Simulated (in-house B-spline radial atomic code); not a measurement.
The outermost shell (largest non-relativistic mean radius) with and without relativity; Dirac values are averaged over j. Computed with an all-electron radial atomic-structure program (B-spline basis): non-relativistic Hartree-Fock and Dirac-Hartree-Fock, averages of the configuration (point nuclei without relativity, finite nuclei with it).

For ions that NIST doesn't list, the configuration is carried over from the isoelectronic series.

```csv
ion,configuration,outermost shell,radius non-relativistic (bohr),radius Dirac (bohr),radius change (%),level non-relativistic (eV),level Dirac (eV),spin-orbit splitting (eV)
Cr+,[Ar] 3d5,3d,1.3588,1.3667,0.58199,-16.139,-16.018,0.0815
Fe+,[Ar] 3d6 4s1,?,?,?,?,?,?,?
Zn+,[Ar] 3d10 4s1,?,?,?,?,?,?,?
Nb+,[Kr] 4d4,4d,2.0079,2.0354,1.3711,-13.749,-13.502,0.14774
Sn+,[Kr] 4d10 5s2 5p1,?,?,?,?,?,?,?
Hg+,[Xe] 4f14 5d10 6s1,6s,3.0007,2.6127,-12.931,-14.558,-17.384,-
Pa+,[Rn] 5f2 7s2,7s,4.3992,3.9416,-10.401,-9.950,-11.175,-
Pu+,[Rn] 5f6 7s1,7s,4.6254,4.0062,-13.388,-9.234,-10.737,-
Fl+,[Rn] 5f14 6d10 7s2 7p1,7p,3.4295,3.1717,-7.5182,-12.317,-13.181,5.2775
Og+,[Rn] 5f14 6d10 7s2 7p5,7p,2.695,2.5169,-6.6109,-18.202,-20.041,12.17
```

(1) Fill in the row of Fe+.

(2) Fill in the row of Zn+.

(3) Fill in the row of Sn+.

## Answers

(1) outermost shell: 4s; radius non-relativistic (bohr): 2.8775; radius Dirac (bohr): 2.8469; radius change (%): -1.064; level non-relativistic (eV): -14.824; level Dirac (eV): -15.

(2) outermost shell: 4s; radius non-relativistic (bohr): 2.5663; radius Dirac (bohr): 2.5256; radius change (%): -1.5885; level non-relativistic (eV): -16.645; level Dirac (eV): -16.946.

(3) outermost shell: 5p; radius non-relativistic (bohr): 2.9727; radius Dirac (bohr): 2.9437; radius change (%): -0.97456; level non-relativistic (eV): -13.810; level Dirac (eV): -13.832; spin-orbit splitting (eV): 0.5219.

Time and hardware: 20 timed runs behind this needed 0.05 to 3 s of wall time each (median 0.76 s), on one thread (processor not recorded).
